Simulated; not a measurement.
**A basis-limit estimate, worked out**

An elementary step of CH4AlClF2, closed shell (AlClF₂ ([F][Al]([F])[Cl]) + CH₄ → CH₃AlF₂ ([CH3][Al]([F])[F]) + HCl (still joined by a long Al–Cl bond); bonds formed: Al1–C6, Cl2–H5; bonds broken: H5–C6; bonds weakened to dative contacts: Al1–Cl2). “Start” is the structure reached by relaxing down from the saddle towards the reactants; PBE0-D4/def2-TZVP structures. The saddle:

```tsv
atom	x (Å)	y (Å)	z (Å)
Al1	-0.8919	-0.2263	-0.5296
Cl2	0.1420	-2.2624	0.1184
F3	-0.8762	-0.1876	-2.1737
F4	-2.3365	-0.1399	0.2504
H5	0.6597	-0.9573	0.3895
C6	0.6252	0.7283	0.3735
H7	0.1636	1.2793	1.1975
H8	1.5684	0.3365	0.7793
H9	0.9455	1.4295	-0.4052
```

Program: an electronic-structure code. Basis: def2-TZVPP and def2-QZVPP. Cores are frozen in the correlated methods.

Energies in eV:

| quantity | saddle | start |
| --- | --- | --- |
| Hartree–Fock, triple zeta (X = 3) | -25599.59148 | -25602.03827 |
| Hartree–Fock, quadruple zeta (X = 4) | -25600.47924 | -25602.92952 |
| MP2 correlation, X = 3 | -26.73815 | -26.20198 |
| MP2 correlation, X = 4 | -29.12591 | -28.59498 |
| CCSD(T) correlation, X = 3 | -28.51117 | -28.00460 |

Question: Work out the barrier at the basis limit: extrapolate Hartree–Fock as E(X) = E∞ + A exp(−7.88 √X) and the MP2 correlation as E(X) = E∞ + B X^−2.97 (the exponents that Neese and Valeev fitted for def2-TZVPP and QZVPP), then add CCSD(T) − MP2 in triple zeta.

Answer: Each step is linear, so take the differences first (saddle − start): Hartree–Fock 2.44679 (X = 3) and 2.45028 (X = 4); MP2 correlation -0.53617 and -0.53093; CCSD(T) correlation -0.50657.
Two points give E∞ = E(4) + w [E(4) − E(3)], with w = 1/(exp(7.88 (2 − √3)) − 1) = 0.1377 for Hartree–Fock and w = 1/((4/3)^2.97 − 1) = 0.7407 for the correlation.
Hartree–Fock: 2.45028 + 0.1377 × 0.00349 = 2.4508 eV.
MP2 correlation: -0.53093 + 0.7407 × 0.00524 = -0.5270 eV.
CCSD(T) − MP2: -0.50657 − (-0.53617) = 0.0296 eV.
Sum: 2.4508 + (-0.5270) + 0.0296 = 1.9534 eV, or 45.05 kcal/mol. Plain CCSD(T) in triple zeta gives 1.9402 eV, so the larger basis shifts the result by 0.0132 eV.

The T1 diagnostic stays at or below 0.012.

Labels in which every atom is bracketed show which atoms are joined, not bond orders.

For scale, one of the runs: CCSD(T)/def2-TZVPP, 233 basis functions, launched by `dft run in.yaml --threads 4 --pin off --events-out ev --progress --plain --max-ram 9574MiB`. The run took 98 s on 4 CPU threads of an Arm Neoverse V2 (shared host), with 4.1 GiB of host memory at its peak.
